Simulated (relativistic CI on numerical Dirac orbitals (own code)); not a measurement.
**One change at a time: Mt⁵¹⁺**

Base calculation: Dirac-Coulomb-Breit CI, KLI orbitals optimised for each configuration, model QED, unscaled Slater integrals.

Configurations in the expansion (outside the closed core [Ar] 3d10): 4s²4p⁶4d¹⁰4f¹², 4s²4p⁶4d⁹4f¹³, 4s²4p⁶4d¹⁰4f¹¹5s, 4s²4p⁶4d⁸4f¹⁴, 4s²4p⁶4d¹⁰4f¹⁰5s², 4s²4p⁵4d¹⁰4f¹³, 4s²4p⁶4d¹⁰4f¹¹5p, 4s²4p⁶4d¹⁰4f¹⁰5s5p, 4s²4p⁶4d⁹4f¹²5s, 4s²4p⁶4d¹⁰4f¹¹5d, 4s²4p⁶4d⁹4f¹¹5s², 4s²4p⁴4d¹⁰4f¹⁴, 4s²4p⁶4d¹⁰4f¹⁰5s5d, 4s²4p⁶4d¹⁰4f¹⁰5p², 4s²4p⁶4d⁸4f¹³5s, 4s4p⁶4d¹⁰4f¹³, 4s²4p⁶4d¹⁰4f¹¹5f, 4s²4p⁶4d⁹4f¹²5p, 4s²4p⁵4d⁹4f¹⁴, 4s²4p⁶4d¹⁰4f¹¹6s, 4s²4p⁶4d¹⁰4f¹¹5g, 4s²4p⁶4d⁸4f¹³5d, 4s²4p⁵4d¹⁰4f¹¹5s², 4s²4p⁵4d¹⁰4f¹²5s, 4p⁶4d¹⁰4f¹⁴, 4s²4p⁶4d¹⁰4f¹¹6d, 4s4p⁶4d⁹4f¹⁴, 4s²4p⁶4d¹⁰4f¹¹7s, 4s²4p⁴4d¹⁰4f¹³5s, 4s4p⁵4d¹⁰4f¹⁴, 4s4p⁶4d¹⁰4f¹²5s, 4s4p⁵4d¹⁰4f¹³5s, 4p⁶4d¹⁰4f¹³5s, 4s4p⁶4d¹⁰4f¹²6s, 4p⁶4d¹⁰4f¹³5p. Levels of other configurations are missing.

Variants: (1) P86 correlation estimate; (2) Breit term removed; (3) configuration mixing switched off. Shifts of the energy above 4s²4p⁶4d¹⁰4f¹² ³H6, in eV, for the lowest level and the first level of each name with at least 55 % of one term (blank where a level changes its place among those of its configuration and J or its character, or is not in the variant):

```
                Level     Base    Δ(1)    Δ(2)    Δ(3)
   4s²4p⁶4d¹⁰4f¹² ³H6    0.000   0.000   0.000   0.000
   4s²4p⁶4d¹⁰4f¹² ³F4    1.969   0.000  -0.349  +0.223
   4s²4p⁶4d¹⁰4f¹² ³P0   22.745   0.000  -0.990  +1.065
   4s²4p⁶4d¹⁰4f¹² ³H5   31.837   0.000  +0.737  -0.026
   4s²4p⁶4d¹⁰4f¹² ³F3   35.152   0.000  +0.410  +0.161
   4s²4p⁶4d¹⁰4f¹² ³P2   42.144   0.000  +0.352  +0.364
   4s²4p⁶4d¹⁰4f¹² ¹I6   43.717   0.000  +1.094  +0.006
   4s²4p⁶4d¹⁰4f¹² ³P1   46.900   0.000  -0.014  +0.495
   4s²4p⁶4d¹⁰4f¹² ³H4   65.957   0.000  +1.559  +0.038
   4s²4p⁶4d¹⁰4f¹² ¹S0   89.040   0.000  +0.768  +1.157
4s²4p⁶4d¹⁰4f¹¹5s ⁵I°8  413.603  +1.563  -2.010  +0.344
4s²4p⁶4d¹⁰4f¹¹5s ³I°7  416.408  +1.563  -2.106  +0.467
4s²4p⁶4d¹⁰4f¹¹5s ³D°3  431.192  +1.564  -3.072  +1.246
4s²4p⁶4d¹⁰4f¹¹5s ⁵I°7  445.689  +1.563  -1.344  +0.320
```

At this charge energies of transitions that change n are usually good to better than 1 %, and those within a shell (Δn = 0) to a few per cent.

Ionisation energy from the two ground configurations alone: base 2902.79 eV; P86 correlation estimate 2905.19 eV; Breit term removed 2903.98 eV.

LS names give the leading component of a level, which can be under half, so a name can repeat, a term be missing and a line seem to break the LS rules.

Time and hardware: 4 timed runs behind this took 12 to 18 s of wall time each, on one thread (processor not recorded).
